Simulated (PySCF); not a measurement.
The same groups moved round the core (n-butane trifluoromethyl+silyl). Isolated molecules, 0 K electronic values unless said otherwise. One relaxed conformer stands for each flexible species; it need not be the lowest. Strings in code marks are SMILES.

The numbers are results of PBE-D3(BJ)/def2-TZVP // B3LYP-D3(BJ)/def2-SVP run with PySCF 2.14.0, not measurements. All candidates: neutral, multiplicity 1. Excitations are Tamm–Dancoff values on a coarser integration grid. The basis has no diffuse functions, so Rydberg states are missing or too high.

```json
{
  "HOMO": "-7.23 eV",
  "S1 excitation (TDA)": "7.25 eV",
  "LUMO": "-0.14 eV"
}
```

Name which member has these values.
A. `C[C@@H]([SiH3])[C@H](C)C(F)(F)F` (Si–C–C–C torsion 66°)
B. `C[C@@H]([SiH3])CCC(F)(F)F` (Si–C–C–C torsion -63°, C–C–C–C torsion -176°)
C. `CCC[C@@H]([SiH3])C(F)(F)F` (C–C–C–C torsion 176°, C–C–C–Si torsion 59°)
D. `FC(F)(F)CCCC[SiH3]`

A, `C[C@@H]([SiH3])[C@H](C)C(F)(F)F` (Si–C–C–C torsion 66°). The others give `CCC[C@@H]([SiH3])C(F)(F)F` (C–C–C–C torsion 176°, C–C–C–Si torsion 59°): -7.64 eV, 7.62 eV, -0.23 eV; `C[C@@H]([SiH3])CCC(F)(F)F` (Si–C–C–C torsion -63°, C–C–C–C torsion -176°): -7.18 eV, 7.07 eV, -0.31 eV; `FC(F)(F)CCCC[SiH3]`: -7.44 eV, 7.34 eV, -0.29 eV
